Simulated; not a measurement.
Reactions of `C[SiH2][Se]C`.

Gas-phase electronic energies from the program, PBE0-D4/def2-TZVP geometries. CBS: MP2 limit from def2 TZ/QZ plus the TZ coupled-cluster correction, frozen cores. This one scheme is used for every species. For Se outer-core shells are correlated without core-valence functions, which leaves a few kJ/mol of doubt a bond. Scalar relativity is left out up to krypton. One conformer a species, not always the lowest.

(1) Order these by ΔE at CCSD(T)/CBS, lowest first. (An estimate is asked.)
A. `C[SiH2][Se]C` + `C[O][ZnH]` → `C[SiH2][O][ZnH]` + `C[Se]C`
B. `C[SiH2][Se]C` + `CNCO` → `CNCOC` + `C[Se][SiH3]`
C. `C[SiH2][Se]C` + `CC` → `CC[Se][SiH2]C` + CH₄
D. `C[SiH2][Se]C` → `[SiH3]CC[SeH]`
E. `C[SiH2][Se]C` + BH₃ → `B[Se][SiH2]C` + CH₄
F. `C[SiH2][Se]C` + H₂S → `C[Se][SiH2]S` + CH₄

Largest T1 diagnostic: 0.017, for `C[O][ZnH]`.

Answers

(1) E (-152.6 kJ/mol), A (-121.9 kJ/mol), F (-69.0 kJ/mol), C (-12.2 kJ/mol), B (+84.7 kJ/mol), D (+112.2 kJ/mol).

Wall-clock times of runs on species here: PBE0-D4/def2-TZVP vibrational analysis (11 runs), 1.7 s to 4 min each. They ran on 2 to 4 threads of various AMD EPYC and Arm Neoverse processors (where recorded), plus one NVIDIA H100 GPU for one of the runs. Some shared hosts and GPUs; development build.
